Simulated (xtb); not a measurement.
xtb input (GFN1-xTB):

```bash
xtb mol.xyz --gfn 1 --sp --chrg -1 --uhf 1
```
mol.xyz:
```
3

Zn    -0.11419047     0.63406690     0.80276160
I     -0.16328001     1.65911186    -1.70722325
I      0.22791613    -2.01801765     1.25282989
```

Output:

```
-----------------------------------------------------------
     |                   =====================                   |
     |                           x T B                           |
     |                   =====================                   |
     |                         S. Grimme                         |
     |          Mulliken Center for Theoretical Chemistry        |
     |                    University of Bonn                     |
      -----------------------------------------------------------

   xtb is free software: you can redistribute it and/or modify it under
   the terms of the GNU Lesser General Public License as published by
   the Free Software Foundation, either version 3 of the License, or
   (at your option) any later version.

   xtb is distributed in the hope that it will be useful,
   but WITHOUT ANY WARRANTY; without even the implied warranty of
   MERCHANTABILITY or FITNESS FOR A PARTICULAR PURPOSE.  See the
   GNU Lesser General Public License for more details.

   Cite this work as:
   * C. Bannwarth, E. Caldeweyher, S. Ehlert, A. Hansen, P. Pracht,
     J. Seibert, S. Spicher, S. Grimme, WIREs Comput. Mol. Sci., 2020, 11,
     e01493. DOI: 10.1002/wcms.1493

   for GFN2-xTB:
   * C. Bannwarth, S. Ehlert and S. Grimme., J. Chem. Theory Comput., 2019,
     15, 1652-1671. DOI: 10.1021/acs.jctc.8b01176
   for GFN1-xTB:
   * S. Grimme, C. Bannwarth, P. Shushkov, J. Chem. Theory Comput., 2017,
     13, 1989-2009. DOI: 10.1021/acs.jctc.7b00118
   for GFN0-xTB:
   * P. Pracht, E. Caldeweyher, S. Ehlert, S. Grimme, ChemRxiv, 2019, preprint.
     DOI: 10.26434/chemrxiv.8326202.v1
   for GFN-FF:
   * S. Spicher and S. Grimme, Angew. Chem. Int. Ed., 2020, 59, 15665-15673.
     DOI: 10.1002/anie.202004239

   for ALPB and GBSA implicit solvation:
   * S. Ehlert, M. Stahn, S. Spicher, S. Grimme, J. Chem. Theory Comput.,
     2021, 17, 4250-4261. DOI: 10.1021/acs.jctc.1c00471

   for ddCOSMO and CPCM-X implicit solvation:
   * M. Stahn, S. Ehlert, S. Grimme, J. Phys. Chem. A,
     2023, XX, XXXX-XXXX. DOI: 10.1021/acs.jpca.3c04382

   for DFT-D4:
   * E. Caldeweyher, C. Bannwarth and S. Grimme, J. Chem. Phys., 2017,
     147, 034112. DOI: 10.1063/1.4993215
   * E. Caldeweyher, S. Ehlert, A. Hansen, H. Neugebauer, S. Spicher,
     C. Bannwarth and S. Grimme, J. Chem. Phys., 2019, 150, 154122.
     DOI: 10.1063/1.5090222
   * E. Caldeweyher, J.-M. Mewes, S. Ehlert and S. Grimme, Phys. Chem. Chem. Phys.
     2020, 22, 8499-8512. DOI: 10.1039/D0CP00502A

   for sTDA-xTB:
   * S. Grimme and C. Bannwarth, J. Chem. Phys., 2016, 145, 054103.
     DOI: 10.1063/1.4959605

   in the mass-spec context:
   * V. Asgeirsson, C. Bauer and S. Grimme, Chem. Sci., 2017, 8, 4879.
     DOI: 10.1039/c7sc00601b
   * J. Koopman and S. Grimme, ACS Omega 2019, 4, 12, 15120-15133.
     DOI: 10.1021/acsomega.9b02011

   for metadynamics refer to:
   * S. Grimme, J. Chem. Theory Comput., 2019, 155, 2847-2862
     DOI: 10.1021/acs.jctc.9b00143

   for SPH calculations refer to:
   * S. Spicher and S. Grimme, J. Chem. Theory Comput., 2021, 17, 1701-1714
     DOI: 10.1021/acs.jctc.0c01306

   for ONIOM refer to:
   * C. Plett, A. Katbashev, S. Ehlert, S. Grimme, M. Bursch,
     Phys. Chem. Chem. Phys., 2023, 25, 17860-17868. DOI: 10.1039/D3CP02178E

   for DIPRO refer to:
   * J. Kohn, N. Gildemeister, S. Grimme, D. Fazzi, A. Hansen,
     J. Chem. Phys., 2023, just accepted.

   for PTB refer to:
   * S. Grimme, M. Mueller, A. Hansen, J. Chem. Phys., 2023, 158, 124111.
     DOI: 10.1063/5.0137838

   with help from (in alphabetical order)
   P. Atkinson, C. Bannwarth, F. Bohle, G. Brandenburg, E. Caldeweyher
   M. Checinski, S. Dohm, S. Ehlert, S. Ehrlich, I. Gerasimov, C. Hölzer
   A. Katbashev, J. Kohn, J. Koopman, C. Lavigne, S. Lehtola, F. März, M. Müller,
   F. Musil, H. Neugebauer, J. Pisarek, C. Plett, P. Pracht, F. Pultar,
   J. Seibert, P. Shushkov, S. Spicher, M. Stahn, M. Steiner, T. Strunk,
   J. Stückrath, T. Rose, and J. Unsleber

   ID    Z sym.   atoms
    1   30 Zn     1
    2   53 I      2, 3

           -------------------------------------------------
          |                Calculation Setup                |
           -------------------------------------------------

           -------------------------------------------------
          |                 G F N 1 - x T B                 |
           -------------------------------------------------

        Reference                      10.1021/acs.jctc.7b00118
      * Hamiltonian:
        H0-scaling (s, p, d)           1.850000    2.250000    2.000000
        zeta-weighting                 0.000000
      * Dispersion:
        s8                             2.400000
        a1                             0.630000
        a2                             5.000000
        s9                             0.000000
      * Repulsion:
        kExp                           1.500000
        rExp                           1.000000
      * Coulomb:
        alpha                          2.000000
        third order                    atomic
        anisotropic                    false
      * Halogen bond correction:
        rad-scale                      1.300000
        damping                        0.440000

          ...................................................
          :                      SETUP                      :
          :.................................................:
          :  # basis functions                  24          :
          :  # atomic orbitals                  22          :
          :  # shells                            8          :
          :  # electrons                        17          :
          :  # halogen bonds                     0          :
          :  max. iterations                   250          :
          :  Hamiltonian                  GFN1-xTB          :
          :  restarted?                      false          :
          :  GBSA solvation                  false          :
          :  PC potential                    false          :
          :  electronic temp.          300.0000000     K    :
          :  accuracy                    1.0000000          :
          :  -> integral cutoff          0.2500000E+02      :
          :  -> integral neglect         0.1000000E-07      :
          :  -> SCF convergence          0.1000000E-05 Eh   :
          :  -> wf. convergence          0.2000000E-04 e    :
          :  Broyden damping             0.4000000          :
          :  net charge                         -1          :
          :  unpaired electrons                  1          :
          ...................................................

 iter      E             dE          RMSdq      gap      omega  full diag
   1     -9.2912980 -0.929130E+01  0.212E+01    1.83       0.0  T
   2     -8.9814552  0.309843E+00  0.279E+00    4.04       1.0  T
   3     -8.9814974 -0.422029E-04  0.204E+00    4.07       1.0  T
   4     -8.9815123 -0.148596E-04  0.289E-01    4.02       1.0  T
   5     -8.9815301 -0.178653E-04  0.112E-01    4.03       1.0  T
   6     -8.9815333 -0.312468E-05  0.613E-03    4.03       9.4  T
   7     -8.9815332  0.195747E-07  0.104E-02    4.03       5.6  T
   8     -8.9815333 -0.265588E-07  0.453E-04    4.03     127.4  T
   9     -8.9815333 -0.502904E-10  0.817E-06    4.03    7066.4  T
  10     -8.9815333 -0.230926E-13  0.493E-06    4.03   11719.0  T

   *** convergence criteria satisfied after 10 iterations ***

         #    Occupation            Energy/Eh            Energy/eV
      -------------------------------------------------------------
         1        2.0000           -0.6479126             -17.6306
       ...           ...                  ...                  ...
         3        2.0000           -0.2942998              -8.0083
         4        2.0000           -0.2150891              -5.8529
         5        2.0000           -0.2134707              -5.8088
         6        2.0000           -0.2096927              -5.7060
         7        2.0000           -0.1940497              -5.2804
         8        2.0000           -0.1925404              -5.2393
         9        1.0000           -0.1196244              -3.2551 (HOMO)
        10                          0.0286051               0.7784 (LUMO)
        11                          0.0866440               2.3577
        12                          0.1378486               3.7511
        13                          0.1475305               4.0145
        14                          0.1477195               4.0197
       ...                                ...                  ...
        22                          0.4762995              12.9608
      -------------------------------------------------------------
                  HL-Gap            0.1482295 Eh            4.0335 eV
             Fermi-level           -0.1007960 Eh           -2.7428 eV

 SCC (total)                   0 d,  0 h,  0 min,  0.006 sec
 SCC setup                      ...        0 min,  0.000 sec (  2.468%)
 Dispersion                     ...        0 min,  0.000 sec (  1.515%)
 classical contributions        ...        0 min,  0.000 sec (  0.745%)
 integral evaluation            ...        0 min,  0.002 sec ( 23.559%)
 iterations                     ...        0 min,  0.002 sec ( 36.795%)
 molecular gradient             ...        0 min,  0.002 sec ( 29.338%)
 printout                       ...        0 min,  0.000 sec (  5.106%)

         :::::::::::::::::::::::::::::::::::::::::::::::::::::
         ::                     SUMMARY                     ::
         :::::::::::::::::::::::::::::::::::::::::::::::::::::
         :: total energy              -8.979183215352 Eh    ::
         :: gradient norm              0.026162608258 Eh/a0 ::
         :: HOMO-LUMO gap              4.033529593423 eV    ::
         ::.................................................::
         :: SCC energy                -8.981533276141 Eh    ::
         :: -> electrostatic           0.097404299948 Eh    ::
         :: repulsion energy           0.003610907125 Eh    ::
         :: dispersion energy         -0.001260846336 Eh    ::
         :: halogen bond corr.         0.000000000000 Eh    ::
         :: add. restraining           0.000000000000 Eh    ::
         :: total charge              -1.000000000000 e     ::
         :::::::::::::::::::::::::::::::::::::::::::::::::::::

           -------------------------------------------------
          |                Property Printout                |
           -------------------------------------------------

    * Orbital Energies and Occupations

         #    Occupation            Energy/Eh            Energy/eV
      -------------------------------------------------------------
         1        2.0000           -0.6479126             -17.6306
         2        2.0000           -0.6479053             -17.6304
         3        2.0000           -0.2942998              -8.0083
         4        2.0000           -0.2150891              -5.8529
         5        2.0000           -0.2134707              -5.8088
         6        2.0000           -0.2096927              -5.7060
         7        2.0000           -0.1940497              -5.2804
         8        2.0000           -0.1925404              -5.2393
         9        1.0000           -0.1196244              -3.2551 (HOMO)
        10                          0.0286051               0.7784 (LUMO)
        11                          0.0866440               2.3577
        12                          0.1378486               3.7511
        13                          0.1475305               4.0145
        14                          0.1477195               4.0197
        15                          0.1490748               4.0565
        16                          0.1498885               4.0787
Note: The following floating-point exceptions are signalling: IEEE_DENORMAL
normal termination of xtb
        17                          0.1519187               4.1339
        18                          0.1573167               4.2808
        19                          0.2086595               5.6779
        20                          0.2413500               6.5675
       ...                                ...                  ...
        22                          0.4762995              12.9608
      -------------------------------------------------------------
                  HL-Gap            0.1482295 Eh            4.0335 eV
             Fermi-level           -0.1007960 Eh           -2.7428 eV

  Mulliken/CM5 charges         n(s)   n(p)   n(d)
     1Zn   -0.53947 -0.50924   1.617  0.923  0.000
     2I    -0.23026 -0.24538   1.985  5.234  0.011
     3I    -0.23026 -0.24538   1.985  5.234  0.011

Wiberg/Mayer (AO) data.
largest (>0.10) Wiberg bond orders for each atom

 ---------------------------------------------------------------------------
     #   Z sym  total        # sym  WBO       # sym  WBO       # sym  WBO
 ---------------------------------------------------------------------------
     1  30 Zn   1.961 --     3 I    0.981     2 I    0.981
     2  53 I    1.188 --     1 Zn   0.981     3 I    0.207
     3  53 I    1.188 --     1 Zn   0.981     2 I    0.207
 ---------------------------------------------------------------------------

Topologies differ in total number of bonds
Writing topology from bond orders to xtbtopo.mol

 dipole moment from electron density (au)
     X       Y       Z
   0.0737  -0.4092  -0.5181  total (Debye):    1.688

           -------------------------------------------------
          | TOTAL ENERGY               -8.979183215352 Eh   |
          | GRADIENT NORM               0.026162608258 Eh/α |
          | HOMO-LUMO GAP               4.033529593423 eV   |
           -------------------------------------------------

------------------------------------------------------------------------
------------------------------------------------------------------------
 total:
 SCF:
```
